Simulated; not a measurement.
Basis sets compared for Cu(acnac)(C2H4) (C7H12CuNO). Total charge 0; singlet. Geometry r2SCAN-D4/def2-SVP. The program on 4 threads of Arm Neoverse V1 on a shared host; times are rough, and most runs start from earlier orbitals.

```tsv
atom	x (Å)	y (Å)	z (Å)
Cu1	-0.418	-0.363	1.399
O2	0.702	-1.352	0.193
C3	0.998	-0.932	-0.975
C4	1.893	-1.838	-1.795
C5	0.573	0.276	-1.555
C6	-0.272	1.242	-0.956
C7	-0.640	2.446	-1.791
N8	-0.769	1.129	0.264
H9	1.380	-2.165	-2.713
H10	2.808	-1.310	-2.106
H11	2.167	-2.719	-1.201
H12	0.923	0.488	-2.568
H13	0.222	2.809	-2.370
H14	-1.018	3.270	-1.167
H15	-1.427	2.176	-2.514
H16	-1.355	1.921	0.521
C17	-0.567	-1.413	3.081
C18	-1.300	-0.227	3.172
H19	-1.058	-2.364	2.843
H20	0.436	-1.493	3.518
H21	-0.893	0.646	3.697
H22	-2.386	-0.225	3.022
```

The restricted singlet is unstable towards broken spin symmetry in Hartree–Fock (as tested in another run); at PBE-D4/def2-SVP, PBE-D4/def2-TZVP, PBE0-D4/def2-SVP, PBE0-D4/def2-TZVP this wasn't settled.

Binding counts from free atoms (Cu doublet, O triplet, C triplet, N quartet, H doublet) in the same basis, without a counterpoise term.

```json
{"level": "PBE-D4/def2-SVP", "functions": "217", "energy (Eh)": "-2043.2524", "HOMO (eV)": "-4.59", "LUMO (eV)": "-1.19", "binding per atom (eV)": "4.52", "wall time": "4.9 s"}
{"level": "PBE0-D4/def2-SVP", "functions": "217", "energy (Eh)": "-2043.2826", "HOMO (eV)": "-5.62", "LUMO (eV)": "-0.25", "binding per atom (eV)": "4.41", "wall time": "9 s"}
```

Q: Estimate the rows for PBE-D4/def2-TZVP, PBE0-D4/def2-TZVP.

A: 
```csv
level,functions,energy (Eh),HOMO (eV),LUMO (eV),binding per atom (eV),wall time
PBE-D4/def2-TZVP,396,-2043.9446,-4.79,-1.42,4.44,11 s
PBE0-D4/def2-TZVP,396,-2043.9592,-5.77,-0.46,4.33,24 s
```
